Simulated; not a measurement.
The gradient vanishes at this geometry of CH7Si2 (charge +1), reached from a start meant as [CH7Si2]+, here in pieces CH4Si + H3Si (point group C2v).

```xyz
10

Si     2.6630    -0.0005     0.0000
C      0.9225     0.0008     0.0000
Si    -2.7851    -0.0001     0.0000
H      3.4241    -1.2723     0.0000
H      3.4260     1.2701     0.0000
H      0.3608     0.9356     0.0000
H      0.3595    -0.9332     0.0000
H     -4.2663    -0.0001     0.0000
H     -2.0525    -1.2847     0.0000
H     -2.0523     1.2844     0.0000
```
Charge +1, spin multiplicity 1.

Minimum or saddle, according to PBE/def2-TZVP, restricted?

First-order saddle, 159i cm⁻¹. Vibrational wavenumbers (cm⁻¹): 159i, 40, 49, 98, 126, 142 (the lowest ones). The lowest imaginary mode moves mainly H8, H9, H10. Stepping along it and relaxing lowers the energy by 76.3 kcal/mol: it rearranges (formed Si1–Si3, Si1–H8, C2–Si3), and the point group is then C2v (minimum). At the first point: Which piece holds the charge is not read from the run.
